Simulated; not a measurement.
Reactions of `C[C]([GeH3])=CF`.

Program: an electronic-structure code. Geometries: PBE0-D4/def2-TZVP. ΔE: electronic, gas phase. CCSD(T)/CBS adds triple-zeta CCSD(T) − MP2 to the extrapolated MP2 energy (def2 sets, frozen cores). This one scheme is used for every species. Double bonds are as drawn, so ΔE can hold a change between cis and trans. Triplets are unrestricted, without spin–orbit coupling. def2 core potentials past Kr. For Cd, Ge, Se outer-core shells are correlated without core-valence functions, which leaves a few kJ/mol of doubt a bond. Scalar relativity is left out up to krypton. One conformer a species, not always the lowest.

Task: Order these by ΔE at CCSD(T)/CBS, lowest first. (An estimate is asked.)
A. `C/[C]([GeH3])=C\F` + `C=C[SiH2]S` → `C=C[SiH2][S][GeH3]` + `C/C=C\F`
B. `C/[C]([GeH3])=C\F` + HCl → `C/C(Cl)=C/F` + GeH₄
C. `C/[C]([GeH3])=C\F` → `F[C@H]1C[C@@H]1[GeH3]`
D. `C/[C]([GeH3])=C\F` → `C/C=C\F` + `[GeH2]`
E. `C/[C]([GeH3])=C\F` + `NC1=C[SiH2]1` → `[GeH3][NH]C1=C[SiH2]1` + `C/C=C\F`
F. `C/[C]([GeH3])=C\F` → `F/C=[CH]/[GeH3]` + `[CH2]` (triplet)
G. `C/[C]([GeH3])=C\F` + `OC[SeH]` → `C[Se]CO` + `F/C=[CH]/[GeH3]`
H. `C/[C]([GeH3])=C\F` + `[F][Cd][SH]` → `C[S][Cd][F]` + `F/C=[CH]/[GeH3]`

Result: A (-59.3 kJ/mol), E (-18.4 kJ/mol), G (+1.5 kJ/mol), H (+34.0 kJ/mol), C (+45.0 kJ/mol), B (+55.7 kJ/mol), D (+162.9 kJ/mol), F (+444.4 kJ/mol).

Largest T1 diagnostic: 0.016, for `[F][Cd][SH]`.

Wall times of runs on species here: PBE0-D4/def2-TZVP vibrational analysis (11 runs), 1.5 s to 4 min each. They ran on 2 to 4 threads of various AMD EPYC and Arm Neoverse processors (where recorded), plus one NVIDIA H100 GPU for one of the runs. Some shared hosts and GPUs; development build.
